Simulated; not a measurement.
Values are calculated unless marked as measured or tabulated.
Np69+, configuration [Ar] 3d6. Code: a radial shooting solver on a logarithmic mesh with Libxc functionals. Model: Dirac Kohn-Sham, LB94 model potential, spin-unpolarised, spherical densities, finite nucleus; open shells fill j = l - 1/2 first; Fermi nuclear charge, rms radius 5.7436 fm.

Unscreened Slater integrals over Kohn-Sham orbitals (hartree). Large and small components are both included.

integral          value
F0(3d5/2,3d5/2)  6.9162
F2(3d5/2,3d5/2)  3.5767
F4(3d5/2,3d5/2)  2.3140
F0(3d5/2,3d3/2)  7.0455
F2(3d5/2,3d3/2)  3.6137
G2(3d5/2,3d3/2)  3.4968
G4(3d5/2,3d3/2)  2.2605
F0(3d5/2,3p3/2)  6.3992
F2(3d5/2,3p3/2)  3.0446
G1(3d5/2,3p3/2)  3.1571
G3(3d5/2,3p3/2)  2.1325
F0(3d5/2,3p1/2)  6.8356
G3(3d5/2,3p1/2)  2.4515
F0(3d3/2,3d3/2)  7.1859
F2(3d3/2,3d3/2)  3.6638
F0(3d3/2,3p3/2)  6.5006
F2(3d3/2,3p3/2)  3.0257
G1(3d3/2,3p3/2)  3.0548
G3(3d3/2,3p3/2)  2.0620
F0(3d3/2,3p1/2)  6.9629
G1(3d3/2,3p1/2)  3.8083
F0(3p3/2,3p3/2)  6.1066
F2(3p3/2,3p3/2)  3.0193
F0(3p3/2,3p1/2)  6.4557
G2(3p3/2,3p1/2)  2.9710
F0(3p1/2,3p1/2)  6.9061

The calculation behind this took 0.14 s of wall time on one thread (processor not recorded).
